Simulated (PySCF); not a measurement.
C3F5, charge +1, singlet, geometry from GFN2-xTB (a state made from the parent by changing its charge). Base run: PBE0/STO-3G (PySCF).

Here is a job for PySCF.
```python
from pyscf import gto, scf, dft

mol = gto.Mole()
mol.atom = '''
    F     2.27479348   -0.59279848    0.42279714
    C     1.22726971   -0.19312920   -0.16999650
    F     1.40767272    0.15677021   -1.38368016
    C    -0.02232710   -0.14359112    0.46533909
    F    -0.08268116   -0.53174308    1.72323226
    C    -1.21246828    0.28832084   -0.13849328
    F    -1.27655701    0.68646746   -1.34901993
    F    -2.31821091    0.31357021    0.48210449
'''
mol.basis = 'sto-3g'
mol.charge = 1
mol.verbose = 4
mol.symmetry = True
mol.build()

mf = dft.RKS(mol)
mf.xc = 'pbe0'
mf.kernel()
mf.analyze()
```

Each row names what was changed in the base input (with any setting that the change needs).

```json
[
 {"change": "base", "ΔE vs base (eV)": "0.00", "point group used": "C2v", "SCF cycles": "10"},
 {"change": "symmetry = off", "ΔE vs base (eV)": "0.00", "point group used": "C1", "SCF cycles": "10"},
 {"change": "irrep_nelec = A1:26 A2:4 B1:8 B2:24", "ΔE vs base (eV)": "33.11", "point group used": "C2v", "SCF cycles": "12"},
 {"change": "irrep_nelec = A1:28 A2:2 B1:8 B2:24", "ΔE vs base (eV)": "33.95", "point group used": "C2v", "SCF cycles": "11"},
 {"change": "symmetry_subgroup = C2", "ΔE vs base (eV)": "0.00", "point group used": "C2", "SCF cycles": "10"},
 {"change": "irrep_nelec = A1:26 A2:6 B1:8 B2:22", "ΔE vs base (eV)": "16.43", "point group used": "C2v", "SCF cycles": "12"},
 {"change": "irrep_nelec = A1:28 A2:4 B1:10 B2:20", "ΔE vs base (eV)": "21.68", "point group used": "C2v", "SCF cycles": "11"},
 {"change": "symmetry_subgroup = Cs", "ΔE vs base (eV)": "0.00", "point group used": "Cs", "SCF cycles": "10"}
]
```
